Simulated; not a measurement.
`CO[SiH](F)[SiH3]` + `[OH][GeH3]` → `CO[SiH](F)[O][GeH3]` + SiH₄ at 600 K and 1 bar (cleavage of the Si–Si bond).

Isolated molecules relaxed with PBE0-D4/def2-TZVP; ΔE leaves out vibrations. CCSD(T)/CBS adds triple-zeta CCSD(T) − MP2 to the extrapolated MP2 energy (def2 sets, frozen cores). This one scheme is used for every species. For Ge outer-core shells are correlated without core-valence functions, which leaves a few kJ/mol of doubt a bond. Scalar relativity is left out up to krypton. One conformer a species, not always the lowest.

| species | CCSD(T)/CBS energy (Eh) | H − E (kJ/mol) | S (J/(mol·K)) |
| --- | --- | --- | --- |
| `CO[SiH](F)[SiH3]` | -795.47815 | 279.9 | 488.4 |
| `[OH][GeH3]` | -2153.69723 | 132.5 | 324.6 |
| `CO[SiH](F)[O][GeH3]` | -2657.77092 | 298.3 | 545.2 |
| SiH₄ | -291.46306 | 108.7 | 242.3 |

H − E and S are ideal-gas, rigid-rotor, harmonic terms from PBE0-D4/def2-TZVP, for one conformer and one mirror image of each species. 1 Eh = 2625.50 kJ/mol, R = 8.31446 J/(mol·K).

Problem. By hand: ΔE, ΔH, ΔS and ΔG.

Solution. ΔE = (-2657.77092) + (-291.46306) − (-795.47815) − (-2153.69723) = -0.05860 Eh = -153.9 kJ/mol. Δ(H − E) = 298.3 + 108.7 − 279.9 − 132.5 = -5.4, so ΔH = -159.3 kJ/mol. ΔS = 545.2 + 242.3 − 488.4 − 324.6 = -25.5 J/(mol·K). ΔG = -159.3 − 600 × (-25.5)/1000 = -144.0 kJ/mol.

Problem. By hand: the equilibrium constant, and the temperature at which ΔG would vanish if ΔH and ΔS stayed fixed.

Solution. log₁₀ K = −ΔG/(RT ln 10) = 12.5. ΔG = 0 at ΔH/ΔS = 6247 K, far beyond where these terms or the molecules hold.

ΔH outweighs TΔS. A doubt of 5 kJ/mol in ΔE shifts log₁₀ K by 0.4 here. Other conformers and mirror images would add mixing entropy, several J/(mol·K) or more a flexible species. Modes under 60 cm⁻¹, often nearly free rotors, make the harmonic entropy too high. These are equilibria of isolated gas molecules and say nothing of rates. Largest T1 diagnostic: 0.012 (customary marks: 0.02 for closed shells, 0.045 for open ones).

Wall times of runs on species here (5 to 13 atoms): PBE0-D4/def2-TZVP relaxation (4 runs), 2 to 49 s each on 2 to 4 threads, plus one NVIDIA H100 GPU for one of the runs; PBE0-D4/def2-TZVP vibrational analysis (4 runs), 9 s to 2.8 min each on 2 to 4 threads, plus one NVIDIA H100 GPU for one of the runs. They ran on Arm Neoverse V1 or Intel Xeon 6975P-C (where recorded). Some hosts and some GPUs were shared, and the program was a development build.
